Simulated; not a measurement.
Ac, 89 electrons, occupied as [Rn] 6d1 7s2.

All-electron calculation, scalar-relativistic Kohn-Sham, XLYP, spin-polarised, spherical densities, point nucleus; open shells are filled with parallel spins first (spin-orbit coupling, left out, can overturn this in heavy ions). Program: a radial shooting solver on a logarithmic mesh with Libxc functionals.

Energy parts (hartree):
total: -25706.3496
kinetic: 29872.0662
electron-nucleus: -64766.7643
Hartree: 9635.5738
exchange-correlation: -447.2253

Orbitals (lengths in bohr, moments of r in powers of bohr):
| orbital | occ. | eigenvalue (hartree) | <1/r> |
|---|---|---|---|
| 1s up | 1 | -3937.318 | 116.1 |
| 1s down | 1 | -3937.318 | 116.1 |
| 2s up | 1 | -726.8484 | 27.31 |
| 2s down | 1 | -726.8480 | 27.31 |
| 2p up | 3 | -610.0528 | 23.16 |
| 2p down | 3 | -610.0525 | 23.16 |
| 3s up | 1 | -181.2368 | 10.09 |
| 3s down | 1 | -181.2366 | 10.09 |
| 3p up | 3 | -148.5471 | 8.909 |
| 3p down | 3 | -148.5470 | 8.909 |
| 3d up | 5 | -118.8161 | 8.297 |
| 3d down | 5 | -118.8158 | 8.297 |
| 4s up | 1 | -45.01594 | 4.386 |
| 4s down | 1 | -45.01562 | 4.386 |
| 4p up | 3 | -34.33021 | 3.884 |
| 4p down | 3 | -34.32991 | 3.884 |
| 4d up | 5 | -23.11076 | 3.506 |
| 4d down | 5 | -23.11041 | 3.506 |
| 4f up | 7 | -11.03977 | 3.154 |
| 4f down | 7 | -11.03939 | 3.154 |
| 5s up | 1 | -9.64779 | 1.945 |
| 5s down | 1 | -9.64661 | 1.945 |
| 5p up | 3 | -6.42421 | 1.679 |
| 5p down | 3 | -6.42310 | 1.679 |
| 5d up | 5 | -2.93317 | 1.371 |
| 5d down | 5 | -2.93217 | 1.371 |
| 6s up | 1 | -1.48619 | 0.8186 |
| 6s down | 1 | -1.48129 | 0.8205 |
| 6p up | 3 | -0.73496 | 0.6500 |
| 6p down | 3 | -0.72574 | 0.6525 |
| 6d up | 1 | -0.08176 | 0.3652 |
| 6d down | 0 | -0.06992 | 0.3591 |
| 7s up | 1 | -0.14374 | 0.2906 |
| 7s down | 1 | -0.13398 | 0.2854 |
| 7p up | 0 | -0.04183 | 0.1914 |
| 7p down | 0 | -0.03776 | 0.1847 |

The highest occupied level is 6d up at -2.225 eV. Spin moment in Bohr magnetons: 1.

Cost: the calculation behind this took 0.39 s (wall time) on one thread (processor not recorded).
